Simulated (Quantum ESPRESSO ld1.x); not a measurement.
Pa30+, 61 electrons, occupied as [Kr] 4d10 4f14 5s1.

Method: scalar-relativistic Kohn-Sham, LDA (Slater exchange, VWN5 correlation), spin-polarised, spherical densities, point nucleus; open shells are filled with parallel spins first; computed with ld1.x of Quantum ESPRESSO 7.5.

Energy parts (hartree):
part                      energy
total                 -26788.181
kinetic                31451.169
electron-nucleus      -65805.117
Hartree                 7981.896
exchange-correlation    -416.130

Orbitals (lengths in bohr, moments of r in powers of bohr; <r^-3> diverges for s and p1/2; r(max) is where P^2 peaks):
| orbital | occ. | eigenvalue (hartree) | r(max) | <r^2> | <r^4> | <r^-3> |
|---|---|---|---|---|---|---|
| 1s up | 1 | -4183.86 | 0.0083 | 0.0002697 | 2.072e-07 | - |
| 1s down | 1 | -4183.84 | 0.0083 | 0.0002697 | 2.072e-07 | - |
| 2s up | 1 | -804.733 | 0.049 | 0.004034 | 0.00002850 | - |
| 2s down | 1 | -804.722 | 0.049 | 0.004034 | 0.00002850 | - |
| 2p up | 3 | -676.210 | 0.042 | 0.003589 | 0.00002569 | 45390 |
| 2p down | 3 | -676.200 | 0.042 | 0.003589 | 0.00002569 | 45390 |
| 3s up | 1 | -225.202 | 0.139 | 0.02579 | 0.001003 | - |
| 3s down | 1 | -225.192 | 0.139 | 0.02579 | 0.001003 | - |
| 3p up | 3 | -189.411 | 0.141 | 0.02754 | 0.001185 | 11000 |
| 3p down | 3 | -189.401 | 0.141 | 0.02754 | 0.001185 | 11000 |
| 3d up | 5 | -158.007 | 0.116 | 0.02287 | 0.0009097 | 1236 |
| 3d down | 5 | -157.997 | 0.116 | 0.02287 | 0.0009097 | 1236 |
| 4s up | 1 | -78.9196 | 0.309 | 0.1178 | 0.01973 | - |
| 4s down | 1 | -78.9016 | 0.309 | 0.1177 | 0.01970 | - |
| 4p up | 3 | -67.0887 | 0.329 | 0.1360 | 0.02672 | 2948 |
| 4p down | 3 | -67.0668 | 0.329 | 0.1359 | 0.02666 | 2950 |
| 4d up | 5 | -55.0895 | 0.329 | 0.1459 | 0.03220 | 305.2 |
| 4d down | 5 | -55.0634 | 0.329 | 0.1457 | 0.03207 | 305.6 |
| 4f up | 7 | -42.3698 | 0.285 | 0.1394 | 0.03293 | 69.69 |
| 4f down | 7 | -42.3425 | 0.285 | 0.1390 | 0.03270 | 69.82 |
| 5s up | 1 | -37.8027 | 0.615 | 0.4297 | 0.2494 | - |
| 5s down | 0 | -37.6804 | 0.615 | 0.4290 | 0.2487 | - |

The highest occupied level is 5s up at -1028.7 eV. The density falls to 0.001 e/bohr^3 at r = 1.27 bohr. For comparison, the ionisation energy in NIST's Atomic Spectra Database is 1060 eV (theoretical). In exact Kohn-Sham theory the highest level is minus the ionisation energy, but local and semilocal functionals leave it too shallow, through self-interaction and a potential that decays too fast; potentials with the right tail come closer.

Beside tabulated values, note that scalar-relativistic runs lack spin-orbit coupling.

The calculation behind this took 0.79 s of wall time on one thread (processor not recorded).
